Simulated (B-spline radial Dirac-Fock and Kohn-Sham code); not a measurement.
Z = 86 (radon), transition energy 560 keV. Level of theory: a Dirac-Hartree-Slater potential of the neutral atom with a Latter tail (no hole, which puts coefficients of high multipoles low close above an edge), finite nucleus with surface currents; an atomic code on a B-spline grid. Subshells that would emit electrons below 1 keV are left out.

Problem. A pure transition shows α(K) = 0.00722, L1/L2 = 6.93 and L1/L3 = 11.0. What is its multipolarity?
A. E1
B. M1
C. E4
D. M3
E. M4
F. E2
G. E3
H. M2

Solution. A. For comparison, α(K), L1/L2, L1/L3 are E2 0.0189, 1.20, 3.87; E3 0.0462, 0.548, 2.61; E4 0.107, 0.368, 2.07; M1 0.0904, 9.16, 166; M2 0.234, 6.68, 31.0; M3 0.496, 4.80, 7.56; M4 1.03, 3.69, 3.21.

Values without a named source are computed, but for edge energies of neutral atoms, which are taken from tables.
